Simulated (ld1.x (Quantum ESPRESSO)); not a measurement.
# Pseudopotential generation for Ti (Z = 22): RRKJ, PBE, scalar-relativistic.

Input for ld1.x (Quantum ESPRESSO) 7.5:

```
&input
   title='Ti', zed=22., rel=1, dft='PBE', iswitch=3,
   config='[Ar] 3d2 4s2 4p0',
   nld=3, rlderiv=3.30, eminld=-2.0, emaxld=5.0, deld=0.02
 /
 &inputp
   pseudotype=2, tm=.false., rho0=0.005, lloc=-1, rcloc=1.80,
   nlcc=.true., new_core_ps=.true., rcore=2.25,
   file_pseudopw='Ti.UPF', file_wfcaegen='ae.wfc', file_wfcncgen='nc.wfc', file_beta='beta', file_chi='chi'
 /
3
4S  1  0   2.00   0.00  2.35  2.35  0.0
4P  2  1   0.00   0.00  3.05  3.05  0.0
3D  3  2   2.00   0.00  2.55  2.55  0.0
 &test
   configts(1)='3d2 4s2 4p0'
 /
```

Command:

```bash
ld1.x < Ti.in > Ti.out
```

The program printed (shortened: banner, matrices, multipoles, cross overlaps and the repeated all-electron block are left out):

```
[... start of the log left out ...]

     s(1S/1S) =  1.000000  <r> =   0.0696  <r2> =    0.0065  r(max) =   0.0455
     s(2S/2S) =  1.000000  <r> =   0.3249  <r2> =    0.1249  r(max) =   0.2682
     s(2P/2P) =  1.000000  <r> =   0.2899  <r2> =    0.1037  r(max) =   0.2196
     s(3S/3S) =  1.000000  <r> =   1.0069  <r2> =    1.1699  r(max) =   0.8685
     s(3P/3P) =  1.000000  <r> =   1.0860  <r2> =    1.3907  r(max) =   0.9016
     s(3D/3D) =  1.000000  <r> =   1.6171  <r2> =    3.5729  r(max) =   0.9841
     s(4S/4S) =  1.000000  <r> =   3.5139  <r2> =   14.2499  r(max) =   2.9196
     s(4P/4P) =  1.000000  <r> =   4.8655  <r2> =   27.9402  r(max) =   3.7960

     ------------------------ End of All-electron run ------------------------

     --------------------- Generating NC pseudopotential ---------------------

      Generating local potential from pseudized AE potential:
      Matching radius rcloc =   1.8000

      Local pseudo, rcloc= 1.793 Estimated cut-off energy=     7.69 Ry

      Computing core charge for nlcc:

       r > 2.27 : true rho core
      Core charge pseudized with two Bessel functions
      Integrated core pseudo-charge :   3.41
     Message from routine compute phi:
     negative determinant

      ld=   0.346481 f2ae  0.425883 faenor  0.180031
           0        1178        1177   100.37945417669140

 %%%%%%%%%%%%%%%%%%%%%%%%%%%%%%%%%%%%%%%%%%%%%%%%%%%%%%%%%%%%%%%%%%%%%%%%%%%%%%
     Error in routine compute_chi (1):
     n is too large
 %%%%%%%%%%%%%%%%%%%%%%%%%%%%%%%%%%%%%%%%%%%%%%%%%%%%%%%%%%%%%%%%%%%%%%%%%%%%%%

     stopping ...
```

The run stopped because the Bessel-function wave could not be built (negative determinant in compute_phi), and the routine for χ then failed on it.

The run took about 0.09 s on one core of a shared server CPU.
